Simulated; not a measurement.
## Nudged elastic band run: CH₅FOSi₂

Input:

```yaml
crystal:
  periodic: [false, false, false]
  atoms:
    - { symbol: F, position_ang: [-0.661368, -2.33365, -0.890762] }
    - { symbol: C, position_ang: [-0.610462, -1.510333, 0.305354] }
    - { symbol: Si, position_ang: [-0.517109, 0.351532, -0.202145] }
    - { symbol: O, position_ang: [1.094978, 0.72775, -0.737695] }
    - { symbol: Si, position_ang: [2.484919, 1.7528, -0.557161] }
    - { symbol: H, position_ang: [0.268397, -1.815048, 0.900351] }
    - { symbol: H, position_ang: [-1.524413, -1.702263, 0.898094] }
    - { symbol: H, position_ang: [-1.470103, 0.600419, -1.345352] }
    - { symbol: H, position_ang: [1.886332, 2.670482, 0.62282] }
    - { symbol: H, position_ang: [-0.86817, 1.20731, 1.009496] }
basis:
  gaussian: { orbitals: "6-31G" }
hamiltonian:
  xc: pbe
neb:
  order_check: false
  images: 9
  f_tol: 0.05
  max_iterations: 36
  initial_path: idpp
  final_atoms:
    - { symbol: F, position_ang: [-1.17359344, -2.47032474, -0.89134199] }
    - { symbol: C, position_ang: [-0.78111833, -1.5583539, 0.17257649] }
    - { symbol: Si, position_ang: [-0.28357721, 0.13581383, -0.62536216] }
    - { symbol: O, position_ang: [1.51417051, 0.46744836, -0.70519153] }
    - { symbol: Si, position_ang: [0.90590538, 1.73681494, 0.48977801] }
    - { symbol: H, position_ang: [0.07485604, -1.99285762, 0.71749015] }
    - { symbol: H, position_ang: [-1.63708325, -1.44707169, 0.86078316] }
    - { symbol: H, position_ang: [-1.02758993, 0.36369554, -1.92021982] }
    - { symbol: H, position_ang: [1.05641894, 3.16178516, 0.0094265] }
    - { symbol: H, position_ang: [1.4346123, 1.55204911, 1.89506119] }
```

Run as:

```bash
$ dft run input.yaml --threads 1 --pin off --max-ram 2048MiB --backend cpu --events-out ev --progress --plain --runs-dir out
```

Output, in part (warnings, iteration lines, the closing report on the highest movable image, with atoms numbered from 0):

```
NEB end point (image 0): max|allowed force component| = 1.225e-2 eV/Å (the criterion of neb.relax_end_points is 1.000e-2)
NEB end point (image 10): max|allowed force component| = 1.213e-2 eV/Å (the criterion of neb.relax_end_points is 1.000e-2)
NEB iter   1: max|band force component| = 4.352e0 eV/Å  barrier→ = 3.5787 eV  barrier← = 3.2903 eV  Δτ_max = 0.2000 Å  (373 SCF iters)
NEB iter   2: max|band force component| = 3.549e0 eV/Å  barrier→ = 2.8102 eV  barrier← = 2.5218 eV  Δτ_max = 0.2000 Å  (266 SCF iters)
NEB iter   3: max|band force component| = 2.258e0 eV/Å  barrier→ = 1.9459 eV  barrier← = 1.6575 eV  Δτ_max = 0.2000 Å  (279 SCF iters)
NEB iter   4: max|band force component| = 1.120e0 eV/Å  barrier→ = 1.4664 eV  barrier← = 1.1780 eV  Δτ_max = 0.2000 Å  (266 SCF iters)
NEB iter   5: max|band force component| = 6.434e-1 eV/Å  barrier→ = 1.3659 eV  barrier← = 1.0775 eV  Δτ_max = 0.2000 Å  (261 SCF iters)
NEB iter   6: max|band force component| = 6.611e-1 eV/Å  barrier→ = 1.4017 eV  barrier← = 1.1133 eV  Δτ_max = 0.1007 Å  (264 SCF iters)
NEB iter   7: max|band force component| = 5.081e-1 eV/Å  barrier→ = 1.3036 eV  barrier← = 1.0152 eV  Δτ_max = 0.1005 Å  (264 SCF iters)
NEB iter   8: max|band force component| = 4.535e-1 eV/Å  barrier→ = 1.2471 eV  barrier← = 0.9587 eV  CI = image 7  Δτ_max = 0.1004 Å  (259 SCF iters)
NEB iter   9: max|band force component| = 1.904e-1 eV/Å  barrier→ = 1.2505 eV  barrier← = 0.9621 eV  CI = image 7  Δτ_max = 0.2000 Å  (262 SCF iters)
NEB iter  10: max|band force component| = 2.068e-1 eV/Å  barrier→ = 1.2308 eV  barrier← = 0.9424 eV  CI = image 7  Δτ_max = 0.1013 Å  (256 SCF iters)
NEB iter  11: max|band force component| = 3.875e-1 eV/Å  barrier→ = 1.2279 eV  barrier← = 0.9396 eV  CI = image 7  Δτ_max = 0.0501 Å  (262 SCF iters)
NEB iter  12: max|band force component| = 2.858e-1 eV/Å  barrier→ = 1.2287 eV  barrier← = 0.9404 eV  CI = image 7  Δτ_max = 0.0503 Å  (257 SCF iters)
NEB iter  13: max|band force component| = 2.176e-1 eV/Å  barrier→ = 1.2304 eV  barrier← = 0.9420 eV  CI = image 7  Δτ_max = 0.0501 Å  (262 SCF iters)
NEB iter  14: max|band force component| = 1.471e-1 eV/Å  barrier→ = 1.2333 eV  barrier← = 0.9449 eV  CI = image 7  Δτ_max = 0.0500 Å  (253 SCF iters)
NEB iter  15: max|band force component| = 9.841e-2 eV/Å  barrier→ = 1.2326 eV  barrier← = 0.9442 eV  CI = image 7  Δτ_max = 0.0271 Å  (216 SCF iters)
NEB iter  16: max|band force component| = 2.773e-2 eV/Å  barrier→ = 1.2317 eV  barrier← = 0.9433 eV  CI = image 7  Δτ_max = 0.0000 Å  (475 SCF iters)
Total energy: -21617.82510094 eV, -794.4404193716 hartree
Atom 0 at    -1.071340    -2.257592    -1.097565 Å, force     0.006864     0.012085     0.022844 eV/Å
Atom 1 at    -0.681868    -1.453281     0.054414 Å, force    -0.001895    -0.024736    -0.027101 eV/Å
Atom 2 at    -0.182818     0.298722    -0.589614 Å, force     0.013724     0.002435    -0.001000 eV/Å
Atom 3 at     1.551711     0.557880    -0.817507 Å, force    -0.002415    -0.001551    -0.010766 eV/Å
Atom 4 at     1.470247     1.694247     0.674196 Å, force    -0.002758     0.012005     0.010307 eV/Å
Atom 5 at     0.179633    -1.929032     0.553355 Å, force    -0.008569    -0.004266     0.001553 eV/Å
Atom 6 at    -1.540251    -1.410199     0.744920 Å, force    -0.001243     0.009024     0.004066 eV/Å
Atom 7 at    -1.045781     0.846235    -1.698994 Å, force    -0.002587     0.000061     0.002567 eV/Å
Atom 8 at     0.431429     2.777841     0.336157 Å, force    -0.000649    -0.000310    -0.000849 eV/Å
Atom 9 at     0.972039     0.824178     1.843638 Å, force    -0.000473    -0.004748    -0.001622 eV/Å
Dipole moment:    -0.371071     0.134287     0.499118 e Å
```

It converged. A vibrational analysis at the climbing image gives one clearly imaginary mode, 370i cm⁻¹: a first-order saddle point. The orbitals stay closed-shell, which can raise the energy where a bond breaks towards radicals; this wasn't checked here. Limits of this set-up: no polarisation functions.

Final band (atoms are numbered from 1 in the order of the input):

```
image  path coordinate (Å)  energy (eV)  Si3–H10 (Å)  Si3–Si5 (Å)  Si5–H10 (Å)  dihedral Si3–O4–Si5–H9 (°)
    0                 0.00         0.00         1.52         3.33         3.74                           0
    1                 0.63         0.01         1.52         3.32         3.75                           1
    2                 1.27         0.04         1.52         3.24         3.57                          -1
    3                 1.90         0.22         1.52         3.09         3.18                         -19
    4                 2.54         0.69         1.54         2.84         2.59                         -47
    5                 3.17         1.00         1.72         2.59         1.88                         -65
    6                 3.80         1.20         2.23         2.57         1.62                         -58
    7                 4.44         1.23         2.74         2.51         1.54                         -57
    8                 4.92         0.89         2.98         2.28         1.49                         -83
    9                 5.39         0.39         3.23         2.25         1.51                        -106
   10                 5.87         0.29         3.36         2.29         1.51                        -115
```

Run time: 5.7 min on 1 thread of Intel(R) Xeon(R) Platinum 8488C (Sapphire Rapids) (shared host), peak memory 0.13 GiB.
